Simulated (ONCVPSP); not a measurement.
**Pseudopotential generation for germanium (Ge): ONCV, PBEsol, fully relativistic.**

```
Element                 : germanium
Generator               : ONCVPSP 4.0.1
Type                    : optimised norm-conserving Vanderbilt (ONCV)
Functional              : PBEsol
Relativity              : fully relativistic
Frozen core             : [Ne] 3s2
Valence charge          : 20
Reference configuration : 3p6 3d10 4s2 4p1.75 (charge +0.25)
Partial waves           : 4s: rc 1.40 bohr, ncon 5, nbas 10, qcut 5.6 1/bohr, 1 projector; 3p+4p: rc 1.05 bohr, ncon 4, nbas 7, qcut 14.6 1/bohr, 2 projectors; 3d: rc 0.70 bohr, ncon 4, nbas 8, qcut 20.3 1/bohr, 1 projector
Local potential         : polynomial inside 0.70 bohr (lpopt 5, dvloc0 0 Ha)
Core correction         : none
```

Open shells are filled in proportion to 2j + 1.

Q: Does this generation succeed?

A: No. ONCVPSP 4.0.1 stopped with "ERROR pspot: first pseudo wave function has node, program will stop": the optimised pseudo-wave of the first projector has a node, so the radial equation cannot be inverted for a potential. It happened in the s channel.

Cost: the ONCVPSP run behind this lasted 0.89 s of wall time on one thread (processor not recorded).
